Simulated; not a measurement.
**Nudged elastic band run: CH4B2O3S**

input.yaml

```yaml
crystal:
  periodic: [false, false, false]
  atoms:
    - { symbol: O, position_ang: [-1.84188, -2.152191, -0.076649] }
    - { symbol: B, position_ang: [-0.938703, -1.143583, 0.038429] }
    - { symbol: O, position_ang: [0.02158, -0.904826, -0.9823] }
    - { symbol: B, position_ang: [0.884164, 0.123428, -0.728279] }
    - { symbol: C, position_ang: [0.70324, 0.851275, 0.690849] }
    - { symbol: O, position_ang: [0.623046, 2.261424, 0.666293] }
    - { symbol: S, position_ang: [-0.836719, -0.014371, 1.47046] }
    - { symbol: H, position_ang: [-1.724826, -2.657293, -0.905506] }
    - { symbol: H, position_ang: [1.704948, 0.448535, -1.558807] }
    - { symbol: H, position_ang: [1.545382, 0.612368, 1.375599] }
    - { symbol: H, position_ang: [-0.074932, 2.518234, 0.03061] }
basis:
  gaussian: { orbitals: def2-SVP }
hamiltonian:
  xc: blyp
neb:
  order_check: false
  images: 7
  f_tol: 0.03
  max_iterations: 60
  final_atoms:
    - { symbol: O, position_ang: [-1.73176021, -2.32833313, 0.0284349] }
    - { symbol: B, position_ang: [-0.9066583, -1.24315349, -0.00151191] }
    - { symbol: O, position_ang: [0.03509041, -0.91263849, -0.8846931] }
    - { symbol: B, position_ang: [0.78082876, 0.35934746, -0.63698872] }
    - { symbol: C, position_ang: [0.16426445, 0.96496447, 0.70909214] }
    - { symbol: O, position_ang: [0.52223266, 2.090161, 1.30606147] }
    - { symbol: S, position_ang: [-1.0961469, 0.03683891, 1.43837033] }
    - { symbol: H, position_ang: [-1.56732563, -2.91867292, -0.73358144] }
    - { symbol: H, position_ang: [1.99458118, 0.19127389, -0.4461785] }
    - { symbol: H, position_ang: [0.62758345, 1.20454306, -1.53136148] }
    - { symbol: H, position_ang: [1.24261013, 2.49866924, 0.77305532] }
  initial_path:
    images:
      - { positions_ang: [[-1.84188, -2.152191, -0.076649], [-0.938703, -1.143583, 0.038429], [0.02158, -0.904826, -0.9823], [0.884164, 0.123428, -0.728279], [0.70324, 0.851275, 0.690849], [0.623046, 2.261424, 0.666293], [-0.836719, -0.014371, 1.47046], [-1.724826, -2.657293, -0.905506], [1.704948, 0.448535, -1.558807], [1.545382, 0.612368, 1.375599], [-0.074932, 2.518234, 0.03061]] }
      - { positions_ang: [[-1.74758032, -2.17401424, -0.13796888], [-1.03843319, -1.04391092, -0.06796878], [-0.12408521, -0.71381767, -1.1018833], [0.85365033, 0.1338789, -0.71765214], [0.63795293, 0.79193161, 0.71860643], [0.64222188, 2.19759262, 0.743927], [-0.94713693, 0.04845555, 1.40838905], [-1.44462089, -2.62566399, -0.68292829], [1.68555205, 0.20703971, -1.37880476], [1.60443386, 0.61057543, 1.09338672], [-0.0566545, 2.510933, 0.14359595]] }
      - { positions_ang: [[-1.65328064, -2.19583748, -0.19928875], [-1.13816339, -0.94423883, -0.17436657], [-0.26975043, -0.52280934, -1.22146661], [0.82313665, 0.14432979, -0.70702528], [0.57266586, 0.73258822, 0.74636387], [0.66139776, 2.13376125, 0.82156099], [-1.05755487, 0.1112821, 1.3463181], [-1.16441578, -2.59403498, -0.46035058], [1.66615611, -0.03445558, -1.19880252], [1.66348572, 0.60878285, 0.81117445], [-0.038377, 2.503632, 0.2565819]] }
      - { positions_ang: [[-1.55898096, -2.21766072, -0.26060863], [-1.23789358, -0.84456675, -0.28076435], [-0.41541564, -0.33180102, -1.34104991], [0.79262298, 0.15478069, -0.69639842], [0.50737879, 0.67324483, 0.7741213], [0.68057365, 2.06992987, 0.89919499], [-1.1679728, 0.17410865, 1.28424716], [-0.88421068, -2.56240596, -0.23777286], [1.64676016, -0.27595087, -1.01880028], [1.72253758, 0.60699028, 0.52896217], [-0.02009949, 2.49633101, 0.36956784]] }
      - { positions_ang: [[-1.46468128, -2.23948396, -0.32192851], [-1.33762378, -0.74489467, -0.38716214], [-0.56108085, -0.14079269, -1.46063321], [0.7621093, 0.16523158, -0.68577157], [0.44209172, 0.61390144, 0.80187873], [0.69974953, 2.0060985, 0.97682899], [-1.27839073, 0.23693519, 1.22217621], [-0.60400557, -2.53077695, -0.01519515], [1.62736421, -0.51744616, -0.83879804], [1.78158944, 0.60519771, 0.2467499], [-0.00182199, 2.48903001, 0.48255379]] }
      - { positions_ang: [[-1.53145101, -2.26169626, -0.23433765], [-1.22988241, -0.86945937, -0.29074958], [-0.41203804, -0.33375414, -1.31664819], [0.76678917, 0.21376055, -0.67357586], [0.3726349, 0.7016672, 0.77868208], [0.65537031, 2.02711413, 1.05913711], [-1.23282977, 0.18691112, 1.27622474], [-0.84483558, -2.62775094, -0.19479172], [1.71916845, -0.34026615, -0.74064316], [1.49308794, 0.75503404, -0.19777795], [0.30928604, 2.49143982, 0.55517917]] }
      - { positions_ang: [[-1.59822074, -2.28390855, -0.1467468], [-1.12214104, -0.99402408, -0.19433702], [-0.26299522, -0.52671559, -1.17266316], [0.77146903, 0.26228952, -0.66138014], [0.30317808, 0.78943296, 0.75548544], [0.6109911, 2.04812975, 1.14144523], [-1.18726881, 0.13688705, 1.33027327], [-1.0856656, -2.72472494, -0.37438829], [1.81097269, -0.16308614, -0.64248827], [1.20458645, 0.90487038, -0.64230579], [0.62039407, 2.49384962, 0.62780455]] }
      - { positions_ang: [[-1.66499048, -2.30612084, -0.05915595], [-1.01439967, -1.11858878, -0.09792447], [-0.11395241, -0.71967704, -1.02867813], [0.77614889, 0.31081849, -0.64918443], [0.23372127, 0.87719871, 0.73228879], [0.56661188, 2.06914538, 1.22375335], [-1.14170786, 0.08686298, 1.3843218], [-1.32649561, -2.82169893, -0.55398487], [1.90277694, 0.01409387, -0.54433339], [0.91608495, 1.05470672, -1.08683363], [0.9315021, 2.49625943, 0.70042994]] }
      - { positions_ang: [[-1.73176021, -2.32833313, 0.0284349], [-0.9066583, -1.24315349, -0.00151191], [0.03509041, -0.91263849, -0.8846931], [0.78082876, 0.35934746, -0.63698872], [0.16426445, 0.96496447, 0.70909214], [0.52223266, 2.090161, 1.30606147], [-1.0961469, 0.03683891, 1.43837033], [-1.56732563, -2.91867292, -0.73358144], [1.99458118, 0.19127389, -0.4461785], [0.62758345, 1.20454306, -1.53136148], [1.24261013, 2.49866924, 0.77305532]] }
```

Launched with:

```bash
$ dft run input.yaml --threads 2 --pin off --max-ram 3072MiB --backend cpu --events-out ev --progress --plain --runs-dir out
```

Output, in part (warnings, iteration lines, the closing report on the highest movable image, with atoms numbered from 0):

```
NEB end point (image 0): max|allowed force component| = 2.423e-3 eV/Å (the criterion of neb.relax_end_points is 1.000e-2)
NEB end point (image 8): max|allowed force component| = 1.412e-2 eV/Å (the criterion of neb.relax_end_points is 1.000e-2)
NEB iter   1: max|band force component| = 3.519e1 eV/Å  barrier→ = 16.3865 eV  barrier← = 16.0300 eV  Δτ_max = 0.2000 Å  (337 SCF iters)
NEB iter   2: max|band force component| = 5.721e0 eV/Å  barrier→ = 5.8693 eV  barrier← = 5.5128 eV  Δτ_max = 0.2000 Å  (259 SCF iters)
NEB iter   3: max|band force component| = 2.772e0 eV/Å  barrier→ = 4.7587 eV  barrier← = 4.4022 eV  Δτ_max = 0.1991 Å  (227 SCF iters)
NEB iter   4: max|band force component| = 1.552e0 eV/Å  barrier→ = 4.4336 eV  barrier← = 4.0771 eV  Δτ_max = 0.1972 Å  (248 SCF iters)
NEB iter   5: max|band force component| = 8.971e-1 eV/Å  barrier→ = 4.7510 eV  barrier← = 4.3945 eV  Δτ_max = 0.1945 Å  (236 SCF iters)
NEB iter   6: max|band force component| = 9.533e-1 eV/Å  barrier→ = 4.7934 eV  barrier← = 4.4369 eV  Δτ_max = 0.0998 Å  (242 SCF iters)
NEB iter   7: max|band force component| = 1.099e0 eV/Å  barrier→ = 4.8125 eV  barrier← = 4.4560 eV  Δτ_max = 0.0501 Å  (232 SCF iters)
NEB iter   8: max|band force component| = 9.266e-1 eV/Å  barrier→ = 4.8127 eV  barrier← = 4.4562 eV  Δτ_max = 0.0503 Å  (219 SCF iters)
NEB iter   9: max|band force component| = 8.117e-1 eV/Å  barrier→ = 4.7420 eV  barrier← = 4.3855 eV  Δτ_max = 0.1009 Å  (220 SCF iters)
NEB iter  10: max|band force component| = 1.309e0 eV/Å  barrier→ = 4.6514 eV  barrier← = 4.2949 eV  Δτ_max = 0.0503 Å  (222 SCF iters)
NEB iter  11: max|band force component| = 1.089e0 eV/Å  barrier→ = 4.5246 eV  barrier← = 4.1681 eV  Δτ_max = 0.0502 Å  (217 SCF iters)
NEB iter  12: max|band force component| = 7.167e-1 eV/Å  barrier→ = 4.3624 eV  barrier← = 4.0059 eV  Δτ_max = 0.1002 Å  (216 SCF iters)
NEB iter  13: max|band force component| = 8.056e-1 eV/Å  barrier→ = 4.1676 eV  barrier← = 3.8111 eV  Δτ_max = 0.1005 Å  (215 SCF iters)
NEB iter  14: max|band force component| = 9.116e-1 eV/Å  barrier→ = 3.7366 eV  barrier← = 3.3801 eV  Δτ_max = 0.0998 Å  (217 SCF iters)
NEB iter  15: max|band force component| = 9.561e-1 eV/Å  barrier→ = 3.3714 eV  barrier← = 3.0149 eV  Δτ_max = 0.1008 Å  (214 SCF iters)
NEB iter  16: max|band force component| = 9.568e-1 eV/Å  barrier→ = 2.9124 eV  barrier← = 2.5559 eV  Δτ_max = 0.0996 Å  (213 SCF iters)
NEB iter  17: max|band force component| = 7.290e-1 eV/Å  barrier→ = 3.1884 eV  barrier← = 2.8319 eV  Δτ_max = 0.0998 Å  (212 SCF iters)
NEB iter  18: max|band force component| = 6.691e-1 eV/Å  barrier→ = 3.3751 eV  barrier← = 3.0186 eV  Δτ_max = 0.0997 Å  (214 SCF iters)
NEB iter  19: max|band force component| = 1.983e0 eV/Å  barrier→ = 3.5608 eV  barrier← = 3.2043 eV  CI = image 3  Δτ_max = 0.0992 Å  (218 SCF iters)
NEB iter  20: max|band force component| = 1.810e0 eV/Å  barrier→ = 3.5904 eV  barrier← = 3.2339 eV  CI = image 3  Δτ_max = 0.1950 Å  (217 SCF iters)
NEB iter  21: max|band force component| = 1.308e0 eV/Å  barrier→ = 3.7759 eV  barrier← = 3.4194 eV  CI = image 3  Δτ_max = 0.1953 Å  (230 SCF iters)
NEB iter  22: max|band force component| = 5.595e-1 eV/Å  barrier→ = 3.9646 eV  barrier← = 3.6081 eV  CI = image 3  Δτ_max = 0.0996 Å  (222 SCF iters)
NEB iter  23: max|band force component| = 4.089e-1 eV/Å  barrier→ = 3.9152 eV  barrier← = 3.5587 eV  CI = image 3  Δτ_max = 0.0614 Å  (218 SCF iters)
NEB iter  24: max|band force component| = 1.348e-1 eV/Å  barrier→ = 3.9013 eV  barrier← = 3.5448 eV  CI = image 3  Δτ_max = 0.0446 Å  (221 SCF iters)
NEB iter  25: max|band force component| = 8.105e-2 eV/Å  barrier→ = 3.8974 eV  barrier← = 3.5409 eV  CI = image 3  Δτ_max = 0.0177 Å  (222 SCF iters)
NEB iter  26: max|band force component| = 6.209e-2 eV/Å  barrier→ = 3.8962 eV  barrier← = 3.5397 eV  CI = image 3  Δτ_max = 0.0175 Å  (217 SCF iters)
NEB iter  27: max|band force component| = 3.900e-2 eV/Å  barrier→ = 3.8959 eV  barrier← = 3.5394 eV  CI = image 3  Δτ_max = 0.0056 Å  (221 SCF iters)
NEB iter  28: max|band force component| = 1.793e-2 eV/Å  barrier→ = 3.8959 eV  barrier← = 3.5394 eV  CI = image 3  Δτ_max = 0.0000 Å  (418 SCF iters)
Total energy: -19419.44942329 eV, -713.6516033302 hartree
Atom 0 at    -1.926793    -2.221819    -0.157841 Å, force     0.003248     0.003953    -0.003121 eV/Å
Atom 1 at    -1.016803    -1.210033    -0.053244 Å, force     0.003003    -0.011856    -0.001387 eV/Å
Atom 2 at     0.168495    -1.149597    -0.768107 Å, force    -0.001800     0.000469    -0.001000 eV/Å
Atom 3 at     0.999925    -0.059038    -0.576214 Å, force    -0.004594     0.005859     0.008341 eV/Å
Atom 4 at     0.350779     1.013321     0.528019 Å, force    -0.000983    -0.013577    -0.018536 eV/Å
Atom 5 at     0.713214     2.190179     1.212462 Å, force     0.000382     0.004469     0.004572 eV/Å
Atom 6 at    -1.204923     0.231360     1.049307 Å, force    -0.001256     0.007416     0.005971 eV/Å
Atom 7 at    -1.639289    -2.904915    -0.794167 Å, force    -0.003552    -0.000339     0.002325 eV/Å
Atom 8 at     2.060576     0.063615    -1.159051 Å, force     0.000338     0.002733    -0.002544 eV/Å
Atom 9 at     1.351016     1.053308    -0.081628 Å, force     0.004118     0.002366     0.006784 eV/Å
Atom 10 at     0.209101     2.936620     0.821162 Å, force     0.001096    -0.001492    -0.001405 eV/Å
Dipole moment:     0.054022     0.130763    -0.330879 e Å
```

The forces met the threshold. The profile has 2 maxima (images 3, 7) with wells between them (image 6): this band takes more than one step, which may be the mechanism or a detour left from its start path. Neighbouring images differ by up to 3.1 eV, so the band resolves the path poorly. A vibrational analysis at the climbing image gives one clearly imaginary mode, 1735i cm⁻¹: a first-order saddle point. The orbitals stay closed-shell, which can raise the energy where a bond breaks towards radicals; this wasn't checked here.

Final band (atoms are numbered from 1 in the order of the input):

```json
{"image": "0", "path coordinate (Å)": "0.00", "energy (eV)": "0.00", "C5–H10 (Å)": "1.11", "B4–H10 (Å)": "2.26"}
{"image": "1", "path coordinate (Å)": "0.87", "energy (eV)": "0.21", "C5–H10 (Å)": "1.12", "B4–H10 (Å)": "1.99"}
{"image": "2", "path coordinate (Å)": "1.73", "energy (eV)": "1.36", "C5–H10 (Å)": "1.17", "B4–H10 (Å)": "1.46"}
{"image": "3", "path coordinate (Å)": "2.60", "energy (eV)": "3.90", "C5–H10 (Å)": "1.17", "B4–H10 (Å)": "1.27"}
{"image": "4", "path coordinate (Å)": "3.73", "energy (eV)": "0.80", "C5–H10 (Å)": "1.14", "B4–H10 (Å)": "1.63"}
{"image": "5", "path coordinate (Å)": "4.86", "energy (eV)": "0.66", "C5–H10 (Å)": "1.96", "B4–H10 (Å)": "1.26"}
{"image": "6", "path coordinate (Å)": "5.98", "energy (eV)": "0.56", "C5–H10 (Å)": "2.38", "B4–H10 (Å)": "1.23"}
{"image": "7", "path coordinate (Å)": "7.11", "energy (eV)": "0.81", "C5–H10 (Å)": "2.49", "B4–H10 (Å)": "1.23"}
{"image": "8", "path coordinate (Å)": "8.24", "energy (eV)": "0.36", "C5–H10 (Å)": "2.30", "B4–H10 (Å)": "1.24"}
```

The run took 6.1 min on 2 threads of Intel(R) Xeon(R) 6975P-C (Granite Rapids) (shared host), peak memory 0.2 GiB.
